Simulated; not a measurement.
All-electron atom: Cf LXV in [Ar] 3d10 4s2 4p4. Method: scalar-relativistic Kohn-Sham, PBE, spin-polarised, spherical densities, finite nucleus; open shells are filled with parallel spins first (spin-orbit coupling, left out, can overturn this in heavy ions); Fermi nuclear charge, rms radius 5.84 fm (estimated from 0.836 A^(1/3) + 0.57 fm); computed with a radial shooting solver on a logarithmic mesh with Libxc functionals.

Normalised radial functions P(r) = r R(r), r in bohr:

| r | 3p down | 4s down | 4p up |
|---|---|---|---|
| 0.0009274 | 0.0244 | 0.3873 | 0.0149 |
| 0.001046 | 0.0295 | 0.4151 | 0.0179 |
| 0.00117 | 0.0352 | 0.4420 | 0.0214 |
| 0.001319 | 0.0425 | 0.4716 | 0.0258 |
| 0.001487 | 0.0513 | 0.5018 | 0.0312 |
| 0.001676 | 0.0618 | 0.5322 | 0.0376 |
| 0.001875 | 0.0736 | 0.5605 | 0.0447 |
| 0.002114 | 0.0887 | 0.5900 | 0.0539 |
| 0.002384 | 0.1068 | 0.6182 | 0.0649 |
| 0.002688 | 0.1284 | 0.6441 | 0.0780 |
| 0.003006 | 0.1524 | 0.6653 | 0.0926 |
| 0.003389 | 0.1828 | 0.6838 | 0.1110 |
| 0.003821 | 0.2189 | 0.6966 | 0.1329 |
| 0.004309 | 0.2617 | 0.7020 | 0.1588 |
| 0.004819 | 0.3084 | 0.6987 | 0.1870 |
| 0.005434 | 0.3667 | 0.6846 | 0.2223 |
| 0.006127 | 0.4345 | 0.6574 | 0.2633 |
| 0.006908 | 0.5130 | 0.6149 | 0.3105 |
| 0.007788 | 0.6028 | 0.5551 | 0.3645 |
| 0.008711 | 0.6974 | 0.4818 | 0.4213 |
| 0.009822 | 0.8103 | 0.3834 | 0.4888 |
| 0.01107 | 0.9347 | 0.2637 | 0.5628 |
| 0.01249 | 1.0691 | 0.1229 | 0.6423 |
| 0.01397 | 1.2011 | -0.0259 | 0.7196 |
| 0.01575 | 1.3454 | -0.2004 | 0.8031 |
| 0.01775 | 1.4866 | -0.3845 | 0.8831 |
| 0.02002 | 1.6159 | -0.5695 | 0.9539 |
| 0.02239 | 1.7162 | -0.7324 | 1.0052 |
| 0.02525 | 1.7890 | -0.8827 | 1.0361 |
| 0.02846 | 1.8106 | -0.9912 | 1.0321 |
| 0.03209 | 1.7641 | -1.0395 | 0.9825 |
| 0.0359 | 1.6444 | -1.0146 | 0.8862 |
| 0.04047 | 1.4209 | -0.8992 | 0.7215 |
| 0.04563 | 1.0895 | -0.6845 | 0.4896 |
| 0.05145 | 0.6493 | -0.3730 | 0.1934 |
| 0.05755 | 0.1492 | -0.0102 | -0.1301 |
| 0.06489 | -0.4592 | 0.4238 | -0.5046 |
| 0.07316 | -1.1045 | 0.8550 | -0.8724 |
| 0.08249 | -1.7348 | 1.2189 | -1.1861 |
| 0.093 | -2.2896 | 1.4448 | -1.3914 |
| 0.104 | -2.6861 | 1.4746 | -1.4385 |
| 0.1173 | -2.9342 | 1.2725 | -1.2958 |
| 0.1322 | -2.9720 | 0.8232 | -0.9379 |
| 0.1491 | -2.8011 | 0.1693 | -0.3851 |
| 0.1668 | -2.4831 | -0.5456 | 0.2529 |
| 0.188 | -2.0293 | -1.3039 | 0.9749 |
| 0.212 | -1.5309 | -1.9217 | 1.6213 |
| 0.239 | -1.0591 | -2.2885 | 2.0796 |
| 0.2674 | -0.6894 | -2.3564 | 2.2689 |
| 0.3015 | -0.3933 | -2.1523 | 2.1979 |
| 0.3399 | -0.1998 | -1.7449 | 1.8907 |
| 0.3832 | -0.0892 | -1.2549 | 1.4465 |
| 0.4286 | -0.0369 | -0.8242 | 1.0103 |
| 0.4833 | -0.0122 | -0.4614 | 0.6074 |
| 0.5449 | -0.0034 | -0.2231 | 0.3175 |
| 0.6144 | -0.0008 | -0.0918 | 0.1423 |
| 0.6872 | -0.0002 | -0.0341 | 0.0577 |
| 0.7748 | 0.0000 | -0.0097 | 0.0183 |
| 0.8736 | 0.0000 | -0.0022 | 0.0047 |

3p down: eigenvalue -9112.4 eV, 1 radial node at r = 0.0593 bohr, <r> = 0.137 bohr, 90 % of the charge inside 0.205 bohr. 4s down: eigenvalue -5072.0 eV, 3 radial nodes at r = 0.0137, 0.0577, 0.153 bohr, <r> = 0.263 bohr, 90 % of the charge inside 0.372 bohr. 4p up: eigenvalue -4579.9 eV, 2 radial nodes at r = 0.0551, 0.160 bohr, <r> = 0.277 bohr, 90 % of the charge inside 0.394 bohr.

Run time: the run behind this took 0.4 s (wall time) on one thread of Intel Xeon Platinum 8259CL. The host was shared, so the time is rough.
